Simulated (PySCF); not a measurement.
A geometry optimisation, step by step.

Compound: 2,4-dimethyl-1-pentene, C7H14.
SMILES with atom numbers: `[CH2:1]=[C:2]([CH3:3])[CH2:4][CH:5]([CH3:6])[CH3:7]` (hydrogens: H8, H9 on C1; H10, H11, H12 on C3; H13, H14 on C4; H15 on C5; H16, H17, H18 on C6; H19, H20, H21 on C7)

Computed by this run: PBE0-D3(BJ)/def2-SVP geometry optimisation, gas phase in PySCF 2.14.0; density fitting, grid level 2; the optimiser is geomeTRIC in internal coordinates, started from a GFN2-xTB structure. The frame can shift and turn from step to step; on so coarse a grid that alone can change the energy by a few meV, and forces under 0.02 eV/Å are noise.

Step 0: E = -7473.2831 eV, largest atomic force 0.838 eV/Å
```
atom  x, y, z in Å  |  force x, y, z in eV/Å
C1      1.489    1.949   -0.253    0.068   0.369  -0.084
C2      1.316    0.667    0.026   -0.016  -0.758   0.356
C3      2.259   -0.388   -0.470   -0.275   0.446   0.090
C4      0.166    0.183    0.865    0.074  -0.168  -0.633
C5     -0.849   -0.661    0.077   -0.409   0.476   0.284
C6     -1.944   -1.168    1.013    0.530   0.037  -0.421
C7     -1.456    0.151   -1.063    0.352  -0.503   0.316
H8      0.812    2.706    0.103   -0.440   0.401   0.250
H9      2.317    2.295   -0.850    0.499   0.144  -0.358
H10     1.758   -1.045   -1.180   -0.144  -0.339  -0.270
H11     3.117    0.060   -0.964    0.350   0.106  -0.216
H12     2.612   -1.002    0.358    0.153  -0.303   0.291
H13    -0.354    1.039    1.298   -0.175   0.255   0.204
H14     0.559   -0.424    1.686    0.102  -0.160   0.328
H15    -0.332   -1.529   -0.346    0.155  -0.254  -0.117
H16    -1.519   -1.767    1.816    0.110  -0.251   0.379
H17    -2.655   -1.785    0.468   -0.348  -0.259  -0.165
H18    -2.482   -0.333    1.455   -0.263   0.342   0.218
H19    -2.164   -0.452   -1.626   -0.319  -0.193  -0.267
H20    -1.979    1.020   -0.670   -0.244   0.410   0.137
H21    -0.680    0.499   -1.742    0.239   0.201  -0.321
```

Step 1: E = -7473.3479 eV, largest atomic force 0.137 eV/Å
```
atom  x, y, z in Å  |  force x, y, z in eV/Å
C1      1.373    2.014   -0.205    0.014   0.065   0.013
C2      1.179    0.714    0.047   -0.053   0.017  -0.070
C3      2.111   -0.338   -0.472    0.056  -0.070  -0.004
C4      0.005    0.231    0.853   -0.013   0.008   0.126
C5     -1.014   -0.621    0.081    0.090  -0.086  -0.056
C6     -2.093   -1.138    1.022   -0.068  -0.009   0.052
C7     -1.619    0.152   -1.082   -0.038   0.071  -0.029
H8      0.685    2.776    0.174    0.016  -0.024  -0.009
H9      2.227    2.361   -0.794   -0.015  -0.009   0.020
H10     1.600   -1.014   -1.180    0.009   0.021   0.025
H11     2.975    0.102   -0.990   -0.015  -0.008   0.005
H12     2.485   -0.972    0.351   -0.009   0.013  -0.033
H13    -0.523    1.097    1.291    0.028  -0.032  -0.014
H14     0.384   -0.369    1.704   -0.029   0.027  -0.032
H15    -0.482   -1.500   -0.332   -0.029   0.048   0.028
H16    -1.666   -1.738    1.842   -0.001   0.020  -0.019
H17    -2.822   -1.769    0.488    0.019   0.015   0.013
H18    -2.650   -0.301    1.477    0.015  -0.033  -0.013
H19    -2.333   -0.467   -1.648    0.017   0.005   0.014
H20    -2.164    1.040   -0.713    0.015  -0.034  -0.029
H21    -0.846    0.511   -1.779   -0.010  -0.009   0.011
```

Step 2: E = -7473.3489 eV, largest atomic force 0.026 eV/Å
```
atom  x, y, z in Å  |  force x, y, z in eV/Å
C1      1.375    2.017   -0.197    0.018  -0.006   0.018
C2      1.177    0.716    0.046   -0.015   0.000  -0.016
C3      2.106   -0.339   -0.479    0.009   0.003  -0.004
C4      0.004    0.233    0.856   -0.005  -0.002   0.020
C5     -1.013   -0.621    0.082    0.010  -0.008  -0.010
C6     -2.094   -1.137    1.024   -0.016   0.003   0.003
C7     -1.615    0.148   -1.086   -0.005   0.011   0.003
H8      0.688    2.777    0.188    0.001   0.000  -0.002
H9      2.230    2.367   -0.783   -0.002  -0.002  -0.003
H10     1.591   -1.011   -1.186   -0.002   0.003   0.001
H11     2.970    0.098   -0.997   -0.002   0.003  -0.002
H12     2.479   -0.977    0.341   -0.003   0.005   0.000
H13    -0.522    1.100    1.292   -0.001  -0.002  -0.005
H14     0.381   -0.365    1.706    0.004   0.005  -0.003
H15    -0.479   -1.499   -0.325   -0.007   0.003   0.005
H16    -1.666   -1.731    1.846    0.004   0.003  -0.001
H17    -2.820   -1.772    0.492    0.003  -0.002   0.000
H18    -2.654   -0.300    1.475    0.002  -0.001  -0.003
H19    -2.325   -0.475   -1.652    0.002  -0.004   0.000
H20    -2.163    1.036   -0.726    0.001  -0.005  -0.001
H21    -0.840    0.504   -1.782    0.002  -0.003   0.001
```

Step 3: E = -7473.3492 eV, largest atomic force 0.031 eV/Å
```
atom  x, y, z in Å  |  force x, y, z in eV/Å
C1      1.381    2.019   -0.188   -0.009  -0.004   0.022
C2      1.175    0.717    0.047    0.019   0.005  -0.006
C3      2.101   -0.336   -0.486   -0.023  -0.004   0.000
C4      0.002    0.235    0.858    0.008  -0.003  -0.030
C5     -1.013   -0.622    0.085   -0.014   0.020   0.012
C6     -2.097   -1.135    1.025    0.010   0.005  -0.011
C7     -1.612    0.141   -1.090    0.010  -0.012   0.007
H8      0.702    2.781    0.202   -0.007   0.007   0.002
H9      2.238    2.365   -0.774    0.004   0.001  -0.003
H10     1.583   -1.001   -1.197   -0.002  -0.009  -0.007
H11     2.965    0.105   -1.004   -0.001   0.004   0.000
H12     2.476   -0.979    0.328    0.003  -0.005   0.009
H13    -0.524    1.101    1.293   -0.010   0.008  -0.001
H14     0.379   -0.362    1.709    0.013  -0.002   0.009
H15    -0.478   -1.501   -0.317    0.004  -0.015  -0.004
H16    -1.670   -1.724    1.852    0.001  -0.003   0.006
H17    -2.820   -1.774    0.494   -0.002  -0.006  -0.003
H18    -2.659   -0.297    1.470   -0.004   0.008   0.001
H19    -2.318   -0.487   -1.654   -0.002  -0.003  -0.005
H20    -2.163    1.030   -0.737   -0.004   0.007   0.007
H21    -0.835    0.494   -1.784    0.003   0.002  -0.004
```

Step 4: E = -7473.3496 eV, largest atomic force 0.049 eV/Å
```
atom  x, y, z in Å  |  force x, y, z in eV/Å
C1      1.386    2.024   -0.172    0.006  -0.012  -0.005
C2      1.173    0.721    0.048    0.007  -0.004   0.024
C3      2.091   -0.334   -0.497   -0.026   0.023  -0.012
C4      0.001    0.238    0.860    0.001  -0.009  -0.049
C5     -1.011   -0.624    0.088   -0.025   0.029   0.030
C6     -2.099   -1.131    1.027    0.027   0.004  -0.016
C7     -1.604    0.131   -1.095    0.018  -0.026   0.004
H8      0.712    2.786    0.228   -0.008   0.002   0.004
H9      2.242    2.371   -0.757    0.009   0.006  -0.002
H10     1.566   -0.990   -1.211    0.000  -0.007  -0.006
H11     2.955    0.105   -1.014    0.006   0.000  -0.001
H12     2.464   -0.986    0.311    0.005  -0.006   0.010
H13    -0.526    1.105    1.292   -0.017   0.007   0.004
H14     0.379   -0.356    1.712    0.013  -0.005   0.016
H15    -0.474   -1.506   -0.306    0.009  -0.023  -0.007
H16    -1.674   -1.711    1.860   -0.004  -0.005   0.008
H17    -2.817   -1.776    0.498   -0.004  -0.006  -0.002
H18    -2.665   -0.290    1.461   -0.008   0.010   0.003
H19    -2.306   -0.503   -1.659   -0.004   0.002  -0.006
H20    -2.158    1.020   -0.752   -0.006   0.013   0.008
H21    -0.823    0.478   -1.788    0.000   0.006  -0.005
```

Step 5: E = -7473.3500 eV, largest atomic force 0.036 eV/Å
```
atom  x, y, z in Å  |  force x, y, z in eV/Å
C1      1.394    2.029   -0.152   -0.010  -0.007  -0.005
C2      1.171    0.724    0.050    0.012  -0.009   0.018
C3      2.079   -0.330   -0.512   -0.016   0.017  -0.007
C4      0.000    0.240    0.861    0.000  -0.004  -0.036
C5     -1.008   -0.628    0.092   -0.012   0.009   0.021
C6     -2.103   -1.125    1.029    0.021   0.004  -0.012
C7     -1.594    0.116   -1.102    0.011  -0.021   0.000
H8      0.724    2.788    0.261    0.005   0.009  -0.001
H9      2.251    2.380   -0.734    0.000   0.001   0.002
H10     1.547   -0.974   -1.231    0.001  -0.001  -0.001
H11     2.943    0.110   -1.028    0.006  -0.003   0.001
H12     2.451   -0.994    0.287    0.004  -0.005   0.003
H13    -0.532    1.108    1.288   -0.009   0.001   0.006
H14     0.379   -0.349    1.716    0.005   0.001   0.009
H15    -0.470   -1.515   -0.289    0.003  -0.011  -0.003
H16    -1.683   -1.693    1.873   -0.005  -0.002   0.003
H17    -2.815   -1.778    0.503   -0.003  -0.002   0.000
H18    -2.673   -0.279    1.448   -0.006   0.003   0.002
H19    -2.292   -0.524   -1.665   -0.004   0.005  -0.002
H20    -2.150    1.008   -0.770   -0.002   0.008   0.003
H21    -0.808    0.457   -1.793   -0.002   0.006  -0.001
```

Step 6: E = -7473.3501 eV, largest atomic force under 0.02 eV/Å
```
atom  x, y, z in Å  |  force x, y, z in eV/Å
C1      1.398    2.032   -0.140    0.011   0.000  -0.015
C2      1.170    0.727    0.052   -0.009   0.005   0.012
C3      2.073   -0.326   -0.520   -0.001   0.005   0.000
C4     -0.002    0.241    0.861    0.000   0.001  -0.003
C5     -1.007   -0.632    0.095    0.005  -0.009   0.000
C6     -2.105   -1.121    1.030    0.002   0.002  -0.001
C7     -1.587    0.105   -1.106   -0.001  -0.004  -0.002
H8      0.735    2.794    0.279   -0.004  -0.011   0.004
H9      2.257    2.382   -0.720    0.001   0.003   0.000
H10     1.537   -0.962   -1.245    0.000   0.003   0.002
H11     2.938    0.115   -1.034    0.002  -0.002   0.003
H12     2.444   -0.998    0.272   -0.001  -0.001  -0.003
H13    -0.537    1.108    1.286    0.002  -0.004   0.004
H14     0.379   -0.344    1.719   -0.003   0.004   0.000
H15    -0.468   -1.522   -0.279   -0.003   0.004   0.001
H16    -1.690   -1.683    1.882   -0.001   0.001  -0.001
H17    -2.815   -1.780    0.506   -0.001   0.001   0.001
H18    -2.679   -0.272    1.439   -0.001  -0.003  -0.001
H19    -2.284   -0.536   -1.668   -0.001   0.003   0.002
H20    -2.144    1.000   -0.780    0.002   0.000  -0.002
H21    -0.800    0.443   -1.796   -0.001   0.002   0.002
```

**Question.** Summarise the path.

**Answer.** The energy falls by 1.54 kcal/mol from step 0 to step 6; nine tenths of that is first reached at step 1. It falls at every step. The largest force goes from 0.838 to under 0.02 eV/Å. Among the bonds C1–H8 changes most (a near tie, within 0.001 Å, with another), from 1.077 to 1.094 Å; the atoms move by 0.096 Å rms after alignment.

**Question.** Follow the three bonds and two angles with the largest change from start to end.

**Answer.** 
| step | E above end (kcal/mol) | largest force (eV/Å) | C1–H8 (Å) | C1–H9 (Å) | C7–H20 (Å) | C2–C4–C5 (°) | H13–C4–H14 (°) |
| --- | --- | --- | --- | --- | --- | --- | --- |
| 0 | 1.54 | 0.838 | 1.077 | 1.077 | 1.088 | 113.3 | 107.9 |
| 1 | 0.05 | 0.137 | 1.095 | 1.095 | 1.105 | 115.3 | 106.5 |
| 2 | 0.03 | 0.026 | 1.094 | 1.094 | 1.103 | 115.0 | 106.5 |
| 3 | 0.02 | 0.031 | 1.094 | 1.094 | 1.103 | 115.0 | 106.5 |
| 4 | 0.01 | 0.049 | 1.094 | 1.094 | 1.103 | 114.9 | 106.5 |
| 5 | 0.00 | 0.036 | 1.094 | 1.094 | 1.103 | 115.0 | 106.5 |
| 6 | 0.00 | under 0.02 | 1.094 | 1.094 | 1.103 | 115.1 | 106.5 |

The cost below is that of the whole optimisation. Hardware: one thread of an AMD EPYC 9R45 (shared host). Cost: 45 s of wall time, 0.78 GiB resident at most.
